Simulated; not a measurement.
`CC(C)O[Si]Cl` + `C#C[SiH](F)F` → `CC(C)O[SiH]` + `C#C[Si](F)(F)Cl` at 298.15 K and 1 bar (redistribution).

Gas-phase electronic energies from the program, PBE0-D4/def2-TZVP geometries. CCSD(T)/CBS adds triple-zeta CCSD(T) − MP2 to the extrapolated MP2 energy (def2 sets, frozen cores). Each species was taken in one conformer, which may not be the lowest.

```json
{"species": "`CC(C)O[Si]Cl`", "CCSD(T)/CBS energy (Eh)": "-942.47258", "H − E (kJ/mol)": "287.3", "S (J/(mol·K))": "379.0"}
{"species": "`C#C[SiH](F)F`", "CCSD(T)/CBS energy (Eh)": "-566.05448", "H − E (kJ/mol)": "107.5", "S (J/(mol·K))": "318.5"}
{"species": "`CC(C)O[SiH]`", "CCSD(T)/CBS energy (Eh)": "-483.21260", "H − E (kJ/mol)": "298.3", "S (J/(mol·K))": "340.0"}
{"species": "`C#C[Si](F)(F)Cl`", "CCSD(T)/CBS energy (Eh)": "-1025.29095", "H − E (kJ/mol)": "93.0", "S (J/(mol·K))": "348.0"}
```

H − E and S are ideal-gas, rigid-rotor, harmonic terms from PBE0-D4/def2-TZVP, for one conformer and one mirror image of each species. 1 Eh = 2625.50 kJ/mol, R = 8.31446 J/(mol·K).

**Question.** By hand: ΔE, ΔH, ΔS and ΔG.

**Answer.** ΔE = (-483.21260) + (-1025.29095) − (-942.47258) − (-566.05448) = 0.02351 Eh = 61.7 kJ/mol. Δ(H − E) = 298.3 + 93.0 − 287.3 − 107.5 = -3.5, so ΔH = 58.2 kJ/mol. ΔS = 340.0 + 348.0 − 379.0 − 318.5 = -9.5 J/(mol·K). ΔG = 58.2 − 298.15 × (-9.5)/1000 = 61.0 kJ/mol.

**Question.** By hand: the equilibrium constant, and the temperature at which ΔG would vanish if ΔH and ΔS stayed fixed.

**Answer.** log₁₀ K = −ΔG/(RT ln 10) = -10.7. ΔH and −TΔS have one sign here, so there is no such temperature.

The number of gas molecules stays the same, so ΔS is small and ΔH decides. A doubt of 5 kJ/mol in ΔE shifts log₁₀ K by 0.9 here. Other conformers and mirror images would add mixing entropy, several J/(mol·K) or more a flexible species. Modes under 60 cm⁻¹, often nearly free rotors, make the harmonic entropy too high. These are equilibria of isolated gas molecules and say nothing of rates. Largest T1 diagnostic: 0.014 (customary marks: 0.02 for closed shells, 0.045 for open ones).

ΔS is within the doubt of such terms, so its sign, and with it that verdict, could turn.

Wall times of runs on species here (7 to 13 atoms): PBE0-D4/def2-TZVP relaxation (4 runs), 18 to 65 s each; PBE0-D4/def2-TZVP vibrational analysis (4 runs), 67 s to 4.5 min each. They ran on 2 to 4 threads of Arm Neoverse V1 or Arm Neoverse V2 (where recorded). Some hosts were shared with other jobs. The program was a development build.
